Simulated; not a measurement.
Reactions of CH₇FSSi₂, SMILES `C[SiH2]S[SiH2]F`.

Calculated with an electronic-structure code (gas phase, PBE0-D4/def2-TZVP geometries, no zero-point term in ΔE). CCSD(T)/CBS is the MP2 limit (def2-TZVPP, def2-QZVPP) plus CCSD(T) − MP2 in def2-TZVPP, frozen cores. This one scheme is used for every species. Functionals use def2-TZVPP. def2 core potentials past Kr. For Ge, Te outer-core shells are correlated without core-valence functions, which leaves a few kJ/mol of doubt a bond. Scalar relativity is left out up to krypton. Each species was taken in one conformer, which may not be the lowest.

```
                                                                     reaction  PBE0-D4 (kcal/mol)
`C[SiH2]S[SiH2]F` + `OB(O)[Te][SiH3]` → `C[SiH2][Te]B(O)O` + `F[SiH2]S[SiH3]`                 1.9
  `C[SiH2]S[SiH2]F` + `[SiH3]BO[SiH3]` → `C[SiH2]OB[SiH3]` + `F[SiH2]S[SiH3]`                 0.2
                            `C[SiH2]S[SiH2]F` + H₂O → `O[SiH2]S[SiH2]F` + CH₄               -22.6
        `C[SiH2]S[SiH2]F` + `CB(N)[SiH3]` → `CNB(C)[SiH3]` + `F[SiH2]S[SiH3]`                20.1
        `C[SiH2]S[SiH2]F` + `N#C[SiH2]Cl` → `F[SiH2][SiH2]Cl` + `C[SiH2]SC#N`                31.5
      `C[SiH2]S[SiH2]F` + `C=C(F)C(F)F` → `F[SiH2]S[SiH3]` + `C/C=C(\F)C(F)F`                 8.9
                           `C[SiH2]S[SiH2]F` + HCl → `C[SiH2]S[SiH2]Cl` + H–F                 8.0
                         `C[SiH2]S[SiH2]F` + CH₃OH → `CO[SiH2]S[SiH2]F` + CH₄               -23.2
                                       `C[SiH2]S[SiH2]F` → `C[SiH](F)S[SiH3]`                -0.6
`C[SiH2]S[SiH2]F` + `[SiH3][O][GeH3]` → `F[SiH2][O][GeH3]` + `C[SiH2]S[SiH3]`                -4.1
```

Question: Give the CCSD(T)/CBS values in the same order. (An estimate is asked.)

Answer: Computed: 0.9, 0.2, -23.5, 20.1, 36.0, 9.2, 9.2, -24.9, -0.6, -4.3 kcal/mol.

Largest T1 diagnostic: 0.014, for `[SiH3]BO[SiH3]`.

Wall-clock times of runs on species here (2 to 15 atoms): PBE0-D4/def2-TZVPP single point (25 runs), 0.15 to 7.5 s each on 2 to 4 threads, plus one NVIDIA H100 GPU for 2 of the runs; PBE0-D4/def2-TZVP vibrational analysis (21 runs), 0.8 s to 8.5 min each on 2 to 4 threads, plus one NVIDIA H100 GPU for one of the runs. They ran on various AMD EPYC, Arm Neoverse and Intel Xeon processors (where recorded). Some hosts and some GPUs were shared, and the program was a development build.
